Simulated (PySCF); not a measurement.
AlAsF2H4, neutral, multiplicity 1. Atoms are numbered in the order given.

```xyz
8

Al     1.3505    -0.4560     0.0000
H      1.5118    -2.0346     0.0000
F      1.5975     0.4063     1.4303
F      1.5975     0.4063    -1.4303
As    -1.2673     0.0009     0.0000
H     -2.1795    -0.4271    -1.1434
H     -1.6430     1.4762     0.0000
H     -2.1795    -0.4271     1.1434
```
Charge 0, spin multiplicity 1.

The structure is a stationary point at PBE-D3(BJ)/def2-SVP. The structure was generated by enumeration; whether it is a known compound was not checked.

Level of theory: PySCF 2.14.0 with PBE-D3(BJ)/def2-SVP.

Frequencies are harmonic and unscaled.

```tsv
mode	ν (cm⁻¹)	IR (km/mol)	moving atoms (share of kinetic energy)
1	37	0.6	F 75 %, H 13 %
2	83	0.0	H 95 %
3	92	7.6	F 57 %, As 22 %, H 19 %
4	196	16.4	Al 45 %, H 31 %, As 21 %
5	238	23.2	F 62 %, Al 27 %, H 10 %
6	294	0.2	H 83 %
7	317	40.2	H 51 %, Al 26 %, F 18 %
8	551	356.9	H 86 %, Al 10 %
9	649	73.5	H 91 %, F 8 %
10	738	52.4	F 70 %, Al 28 %
11	884	29.6	H 95 %
12	884	116.9	Al 52 %, F 46 %
13	976	10.3	H 99 %
14	976	8.0	H 99 %
15	1928	143.6	H 96 %
16	2200	51.1	H 99 %
17	2225	35.8	H 99 %
18	2232	30.5	H 99 %
```
